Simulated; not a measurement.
Problem. These are the eigenvalues of the occupied orbitals of an atom or ion with whole-number occupations (eV). Calculated with a radial shooting solver on a logarithmic mesh with Libxc functionals: scalar-relativistic Kohn-Sham, r2SCAN, spin-polarised, spherical densities, finite nucleus; meta-GGA in the generalised Kohn-Sham scheme; Fermi nuclear charge, rms radius of each element as measured or else 0.836 A^(1/3) + 0.57 fm.

1s up: -104266.7
1s down: -104266.7
2s up: -19217.07
2s down: -19217.06
2p up: -16200.27
2p down: -16200.24
3s up: -4799.304
3s down: -4799.286
3p up: -3948.456
3p down: -3948.433
3d up: -3155.961
3d down: -3155.936
4s up: -1204.238
4s down: -1204.191
4p up: -924.7444
4p down: -924.6976
4d up: -624.1849
4d down: -624.1313
4f up: -299.9097
4f down: -299.8505
5s up: -270.8262
5s down: -270.6952
5p up: -187.4449
5p down: -187.3579
5d up: -95.0019
5d down: -94.8558
6s up: -59.5767
6s down: -58.6325
6p up: -39.9164
6p down: -38.8774

Which element is it, and in what charge state? The configuration may be excited. Open shells, if any, are filled with parallel spins first.

Solution. Z = 88, radium, charge +3: Ra3+ in [Hg] 6p5. The list shows which subshells hold electrons but not how many an open one holds; the 1s level, -3831.7 hartree, gives Z - s = 87.5 by -(Z - s)^2/2, which with screening and relativity narrows Z to a few neighbours, and the depths of the outer levels then fix element, charge and occupations together.

Cost: the run behind this needed 0.25 s of wall time on one thread (processor not recorded).
